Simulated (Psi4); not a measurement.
Psi4 was given this input:
```
memory 2 GB

molecule {
-1 2
Cl    1.34770000   -1.14200000   -0.09100000
C     0.00000000    0.00000000    0.00000000
Cl    0.62720000    1.65390000   -0.00550000
Cl   -1.06420000   -0.23160000   -1.39380000
Cl   -0.91080000   -0.28030000    1.49020000
}

set {
  basis 3-21g
  reference uhf
}

energy('lccd')
print_variables()
```

What is the nuclear repulsion energy at this geometry, whatever the method and basis?

439.7304 Eh

Predict the total energy from LCCD/3-21G in Psi4 1.11, at this fixed, nearly tetrahedral geometry.

-1867.0377 Eh

A gas-phase anion may not be bound at this level; its total energy then depends strongly on the basis.

The total energy belongs to the state on which the SCF converged, which isn't shown to be the lowest.
